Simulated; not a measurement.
Values are calculated unless marked as measured or tabulated.
Bh III, 105 electrons, occupied as [Rn] 5f13 6d4 7s1 7p1 (not the ground configuration). Code: a radial shooting solver on a logarithmic mesh with Libxc functionals. Model: Dirac Kohn-Sham, PBE, spin-unpolarised, spherical densities, finite nucleus; open shells are shared between the two j in proportion to 2j + 1; Fermi nuclear charge, rms radius 5.97 fm (estimated from 0.836 A^(1/3) + 0.57 fm).

Spin-orbit splittings of the eigenvalues, e(l+1/2) - e(l-1/2), with zeta = 2 splitting/(2l+1) and mean radii in bohr:

| shell | occ. | splitting (eV) | zeta (eV) | <r> j=l-1/2 | <r> j=l+1/2 |
|---|---|---|---|---|---|
| 2p | 6 | 8390 | 5594 | 0.03454 | 0.04705 |
| 3p | 6 | 2007 | 1338 | 0.1074 | 0.1297 |
| 3d | 10 | 362.3 | 144.9 | 0.1108 | 0.1171 |
| 4p | 6 | 561.1 | 374.1 | 0.2446 | 0.2859 |
| 4d | 10 | 94.89 | 37.95 | 0.2780 | 0.2893 |
| 4f | 14 | 27.36 | 7.816 | 0.2695 | 0.2748 |
| 5p | 6 | 154.5 | 103.0 | 0.5076 | 0.5910 |
| 5d | 10 | 22.49 | 8.995 | 0.6327 | 0.6590 |
| 5f | 13 | 4.226 | 1.207 | 0.8064 | 0.8264 |
| 6p | 6 | 29.27 | 19.51 | 1.128 | 1.361 |
| 6d | 4 | 2.354 | 0.9417 | 1.796 | 1.901 |
| 7p | 1 | 3.830 | 2.553 | 2.886 | 3.452 |

The calculation behind this took 0.23 s on one thread (processor not recorded).
